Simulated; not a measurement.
Reactions of `N[SiH](Cl)O[SiH3]`.

Computed with an electronic-structure code on PBE0-D4/def2-TZVP structures; ΔE is electronic, products minus reactants. CCSD(T)/CBS is the MP2 limit (def2-TZVPP, def2-QZVPP) plus CCSD(T) − MP2 in def2-TZVPP, frozen cores. This one scheme is used for every species. DFT in def2-TZVPP. For Ge outer-core shells are correlated without core-valence functions, which leaves a few kJ/mol of doubt a bond. Scalar relativity is left out up to krypton. Each species was taken in one conformer, which may not be the lowest.

```json
{"reaction": "`N[SiH](Cl)O[SiH3]` + `N[SiH2][O][GeH2][NH2]` → `[NH2][GeH2][O][SiH](N)Cl` + `N[SiH2]O[SiH3]`", "CCSD(T)/CBS(def2) (kJ/mol)": "-6"}
{"reaction": "`N[SiH](Cl)O[SiH3]` + H₂ → `N[SiH2]O[SiH3]` + HCl", "CCSD(T)/CBS(def2) (kJ/mol)": "96"}
{"reaction": "`N[SiH](Cl)O[SiH3]` → `N[Si]Cl` + silanol", "CCSD(T)/CBS(def2) (kJ/mol)": "?"}
{"reaction": "`N[SiH](Cl)O[SiH3]` + `C=CC(=C)[SiH3]` → `C=C[Si](N)(Cl)O[SiH3]` + `C=C[SiH3]`", "CCSD(T)/CBS(def2) (kJ/mol)": "-18"}
{"reaction": "`N[SiH](Cl)O[SiH3]` + `CO[SiH2]O[SiH](O)F` → `CO[SiH](N)O[SiH3]` + `O[SiH](F)O[SiH2]Cl`", "CCSD(T)/CBS(def2) (kJ/mol)": "1"}
{"reaction": "`N[SiH](Cl)O[SiH3]` + `O=CC(O)[SiH3]` → `N[Si]([SiH3])(Cl)O[SiH3]` + `O=CCO`", "CCSD(T)/CBS(def2) (kJ/mol)": "?"}
{"reaction": "`N[SiH](Cl)O[SiH3]` + CH₃OH → `CO[SiH](Cl)O[SiH3]` + NH₃", "CCSD(T)/CBS(def2) (kJ/mol)": "-50"}
{"reaction": "`N[SiH](Cl)O[SiH3]` + `OCF` → `N[Si@@H](Cl)[C@H](O)F` + silanol", "CCSD(T)/CBS(def2) (kJ/mol)": "155"}
{"reaction": "`N[SiH](Cl)O[SiH3]` + `CO[SiH](N)[SiH3]` → `CO[SiH](N)Cl` + `N[SiH]([SiH3])O[SiH3]`", "CCSD(T)/CBS(def2) (kJ/mol)": "?"}
{"reaction": "`N[SiH](Cl)O[SiH3]` + ethanol → `CCO[SiH3]` + `N[SiH](O)Cl`", "CCSD(T)/CBS(def2) (kJ/mol)": "14"}
```

Fill in the missing values. (Best estimate.)

Computed: `N[SiH](Cl)O[SiH3]` → `N[Si]Cl` + silanol: +256.1 kJ/mol; `N[SiH](Cl)O[SiH3]` + `O=CC(O)[SiH3]` → `N[Si]([SiH3])(Cl)O[SiH3]` + `O=CCO`: -2.8 kJ/mol; `N[SiH](Cl)O[SiH3]` + `CO[SiH](N)[SiH3]` → `CO[SiH](N)Cl` + `N[SiH]([SiH3])O[SiH3]`: +0.9 kJ/mol.

Largest T1 diagnostic: 0.015, for `O=CC(O)[SiH3]`.

Wall times of runs on species here (2 to 15 atoms): PBE0-D4/def2-TZVPP single point (28 runs), 0.05 to 11 s each on 2 to 4 threads, plus one NVIDIA H100 GPU for 10 of the runs; PBE0-D4/def2-TZVP vibrational analysis (18 runs), 0.15 s to 2.7 min each on 2 to 4 threads, plus one NVIDIA H100 GPU for one of the runs. They ran on various AMD EPYC, Arm Neoverse and Intel Xeon processors (where recorded). Some hosts and some GPUs were shared with other jobs. The program was a development build.
